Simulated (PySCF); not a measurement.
The aim was a calculation of C₂H₁₀GeSi (SMILES [SiH3]C[CH2][GeH3]), singlet, geometry from GFN2-xTB with CASSCF(8,7)/STO-3G in PySCF.

PySCF was given this input:
```python
from pyscf import gto, scf, mcscf
import numpy

mol = gto.M(
    atom='''
Si    2.87917038   -0.35591965   -0.53568812
C     1.06604270    0.20316240   -0.65535764
C     0.19832672   -0.37826285    0.45773438
Ge   -1.68020026    0.21001359    0.30693960
H     3.64193693    0.24826569   -1.62856195
H     2.93433762   -1.81680384   -0.63007332
H     3.42507603    0.06958527    0.75540466
H     1.01172619    1.29425705   -0.61948776
H     0.65177143   -0.08988650   -1.62348385
H     0.23514976   -1.46908504    0.42870549
H     0.59065496   -0.07900537    1.43168675
H    -1.78603126    1.70203930    0.36408193
H    -2.55952631   -0.33978099    1.38782790
H    -2.27328868   -0.20654239   -1.00279405
''',
    basis='sto-3g',
    verbose=4,
)

mf = scf.RHF(mol)
mf.kernel()
mc = mcscf.CASSCF(mf, 48, 8)
mc.fix_spin_(ss=0.0)
mc.kernel()
occ = numpy.linalg.eigvalsh(mc.fcisolver.make_rdm1(mc.ci, mc.ncas, mc.nelecas))[::-1]
ss = mc.fcisolver.spin_square(mc.ci, mc.ncas, mc.nelecas)[0]
print('natural occupations', occ.round(4), ' <S^2>', round(ss, 4))
```

Output, abridged:

```
basis = sto-3g
ecp = {}

******** <class 'pyscf.scf.hf.RHF'> ********
method = RHF
initial guess = minao
damping factor = 0
level_shift factor = 0
DIIS = <class 'pyscf.scf.diis.CDIIS'>
diis_start_cycle = 1
diis_space = 8
diis_damp = 0
SCF conv_tol = 1e-09
SCF conv_tol_grad = None
SCF max_cycles = 50
direct_scf = True
direct_scf_tol = 1e-13
Set gradient conv threshold to 3.16228e-05
Initial guess from minao.
init E= -2415.18602336093
  HOMO = -0.38557365747898  LUMO = 0.0833737491791183  gap/eV = 12.76071
cycle= 1 E= -2417.95354941519  delta_E= -2.77  |g|= 0.42  |ddm|=    4
  HOMO = -0.28118743996688  LUMO = 0.483718204846594  gap/eV = 20.81414
cycle= 2 E= -2418.02403527009  delta_E= -0.0705  |g|= 0.0562  |ddm|= 0.774
  HOMO = -0.320178221335452  LUMO = 0.459705005225996  gap/eV = 21.22170
cycle= 3 E= -2418.02568437216  delta_E= -0.00165  |g|= 0.015  |ddm|= 0.117
  HOMO = -0.31945627597577  LUMO = 0.460853049461772  gap/eV = 21.23330
cycle= 4 E= -2418.02581717539  delta_E= -0.000133  |g|= 0.00301  |ddm|= 0.0387
  HOMO = -0.320188116855411  LUMO = 0.460407873526053  gap/eV = 21.24110
cycle= 5 E= -2418.02582178687  delta_E= -4.61e-06  |g|= 0.000802  |ddm|= 0.00593
  HOMO = -0.320049836880062  LUMO = 0.460392001188477  gap/eV = 21.23690
cycle= 6 E= -2418.02582224584  delta_E= -4.59e-07  |g|= 0.000114  |ddm|= 0.00225
  HOMO = -0.320085929374407  LUMO = 0.460348661637027  gap/eV = 21.23671
cycle= 7 E= -2418.02582225459  delta_E= -8.76e-09  |g|= 1.78e-05  |ddm|= 0.000306
  HOMO = -0.320083104282252  LUMO = 0.460348255325546  gap/eV = 21.23662
cycle= 8 E= -2418.02582225479  delta_E= -1.97e-10  |g|= 2.93e-06  |ddm|= 4.59e-05
  HOMO = -0.320083375994023  LUMO = 0.460347836792706  gap/eV = 21.23661
Extra cycle  E= -2418.0258222548  delta_E= -9.09e-12  |g|= 9.16e-07  |ddm|= 5.11e-06
converged SCF energy = -2418.0258222548
Traceback (most recent call last):
  File "input.py", line 29, in <module>
  File "site-packages/pyscf/mcscf/mc1step.py", line 870, in kernel
  File "site-packages/pyscf/mcscf/casci.py", line 878, in check_sanity
AssertionError
```

Q: Find the mistake and give the fix.

A: The active space reaches past the basis. The run stops with an error: `AssertionError`. Mend: 7 orbitals.
```diff
 mf.kernel()
-mc = mcscf.CASSCF(mf, 48, 8)
+mc = mcscf.CASSCF(mf, 7, 8)
 mc.fix_spin_(ss=0.0)
```
The mended run converges to -2418.06948 Eh.
